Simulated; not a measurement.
Values are calculated unless marked as measured or tabulated.
Species: Fr. Configuration: [Rn] 7s1.

Code: a radial shooting solver on a logarithmic mesh with Libxc functionals. Model: scalar-relativistic Kohn-Sham, LDA (Slater exchange, VWN5 correlation), spin-polarised, spherical densities, point nucleus; open shells are filled with parallel spins first (spin-orbit coupling, left out, can overturn this in heavy ions); hard spherical wall at 4 bohr.

Energy parts (hartree):
| part | energy |
|---|---|
| total | -24245.0148 |
| kinetic | 27936.0399 |
| electron-nucleus | -60971.3857 |
| Hartree | 9206.3791 |
| exchange-correlation | -416.0481 |

Orbitals (lengths in bohr, moments of r in powers of bohr):
orbital  occ.  eigenvalue (hartree)      <r>
1s up       1             -3723.898  0.01480
1s down     1             -3723.897  0.01480
2s up       1             -680.9713  0.06221
2s down     1             -680.9705  0.06221
2p up       3             -575.5376  0.05720
2p down     3             -575.5369  0.05720
3s up       1             -167.6742   0.1605
3s down     1             -167.6735   0.1605
3p up       3             -137.9777   0.1636
3p down     3             -137.9769   0.1636
3d up       5             -110.0081   0.1484
3d down     5             -110.0073   0.1484
4s up       1             -40.24901   0.3503
4s down     1             -40.24784   0.3503
4p up       3             -30.53222   0.3754
4p down     3             -30.53094   0.3754
4d up       5             -20.02363   0.3916
4d down     5             -20.02223   0.3916
4f up       7              -8.60764   0.3973
4f down     7              -8.60618   0.3973
5s up       1              -7.79059   0.7497
5s down     1              -7.78779   0.7496
5p up       3              -4.91560   0.8487
5p down     3              -4.91211   0.8485
5d up       5              -1.77213    1.041
5d down     5              -1.76695    1.041
6s up       1              -0.76156    1.762
6s down     1              -0.75224    1.758
6p up       3              -0.15446    2.083
6p down     3              -0.14173    2.074
6d up       0               0.53398    2.425
6d down     0               0.55376    2.415
7s up       1               0.78583    2.507
7s down     0               0.81210    2.506
7p up       0               1.29723    2.445
7p down     0               1.32168    2.450

The highest occupied level is 7s up at 21.384 eV. The configuration is held as typed, so some empty levels lie below it. Spin moment in Bohr magnetons: 1. The pressure on the wall is 214 GPa. Summed over all electrons, <r^2> = 66.93 bohr^2, which gives a Langevin (diamagnetic) susceptibility term of -53 x 10^-6 cm^3/mol. The density falls to 0.001 e/bohr^3 at r = 3.75 bohr.

The run behind this took 0.31 s (wall time) on one thread (processor not recorded).
